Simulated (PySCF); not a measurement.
**CHFOSi (charge 0, multiplicity 1)**

Computed with PBE0-D3(BJ)/def2-TZVP run with PySCF. In this run the bonds changed from the drawn structure O=C[Si]F.

```yaml
HOMO: -7.15 eV
dipole_moment: 2.38 D
LUMO: -2.31 eV
HOMO–LUMO gap: 4.84 eV
total_energy: -503.0145 Ha
cost: around 26 core-seconds (rough)
```

Bonds (Å): O1–C2 1.239, O1–Si3 2.012, C2–Si3 1.910, C2–H5 1.101, Si3–F4 1.625. Angles (°): C2–O1–Si3 67.2, O1–C2–Si3 76.1, O1–C2–H5 119.2, Si3–C2–H5 164.6, O1–Si3–C2 36.7, O1–Si3–F4 97.1, C2–Si3–F4 96.3.
